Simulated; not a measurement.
The numbers below are computed, except where a source is named.
Bh+, configuration [Rn] 5f14 6d5 7s1 (not the ground configuration).

Level of theory: Dirac Kohn-Sham, PBEsol, spin-unpolarised, spherical densities, finite nucleus; open shells are shared between the two j in proportion to 2j + 1; Fermi nuclear charge, rms radius 5.97 fm (estimated from 0.836 A^(1/3) + 0.57 fm) (a radial shooting solver on a logarithmic mesh with Libxc functionals).

Energy parts (eV):
total: -1136966.65
kinetic: 1546666.64
electron-nucleus: -3077701.18
Hartree: 411234.90
exchange-correlation: -17167.00

Orbitals (lengths in bohr, moments of r in powers of bohr; r(90%) holds 90 % of the orbital's charge):
orbital  occ.  eigenvalue (eV)   <1/r>  r(90%)      <r^2>  small-component weight
1s1/2       2        -169203.3   166.1  0.0202  0.0001653                1.83e-01
2s1/2       2        -33631.10   43.77  0.0706   0.002368                4.47e-02
2p1/2       2        -32693.91   44.10  0.0600   0.001555                4.52e-02
2p3/2       4        -24307.82   27.21  0.0767   0.002705                3.52e-02
3s1/2       2        -8891.750   15.53   0.172    0.01552                1.56e-02
3p1/2       2        -8440.577   15.52   0.164    0.01364                1.57e-02
3p3/2       4        -6434.565   11.02   0.195    0.01962                1.27e-02
3d3/2       4        -5725.892   10.92   0.173    0.01443                1.26e-02
3d5/2       6        -5363.658   10.19   0.181    0.01597                1.20e-02
4s1/2       2        -2471.377   6.636   0.357    0.07009                6.00e-03
4p1/2       2        -2254.533   6.548   0.355    0.06838                5.92e-03
4p3/2       4        -1693.714   5.013   0.412    0.09300                4.78e-03
4d3/2       4        -1354.123   4.845   0.411    0.08909                4.56e-03
4d5/2       6        -1259.279   4.584   0.426    0.09628                4.31e-03
4f5/2       6        -812.2226   4.362   0.412    0.08409                3.97e-03
4f7/2       8        -784.8799   4.264   0.419    0.08729                3.86e-03
5s1/2       2        -611.3833   3.049   0.700     0.2768                2.20e-03
5p1/2       2        -517.2921   2.943   0.721     0.2900                2.09e-03
5p3/2       4        -362.8183   2.346   0.840     0.3935                1.64e-03
5d3/2       4        -225.4631   2.135   0.917     0.4568                1.40e-03
5d5/2       6        -203.0913   2.027   0.957     0.4962                1.31e-03
5f5/2       6         -45.7878   1.595    1.26     0.7976                8.56e-04
5f7/2       8         -41.7006   1.551    1.30     0.8432                8.18e-04
6s1/2       2        -104.6400   1.306    1.49      1.244                5.88e-04
6p1/2       2         -73.5736   1.187    1.64      1.476                4.96e-04
6p3/2       4         -45.8958  0.9282    2.02      2.213                3.32e-04
6d3/2       2         -13.1514  0.6421    3.07      4.697                1.57e-04
6d5/2       3         -11.3737  0.5935    3.32      5.466                1.34e-04
7s1/2       1         -14.3622  0.4648    3.95      8.360                8.40e-05

The highest occupied level is 6d5/2 at -11.374 eV. The density falls to 0.001 e/bohr^3 at r = 4.33 bohr.

Timing: the run behind this took 0.38 s of wall time on one thread (processor not recorded).
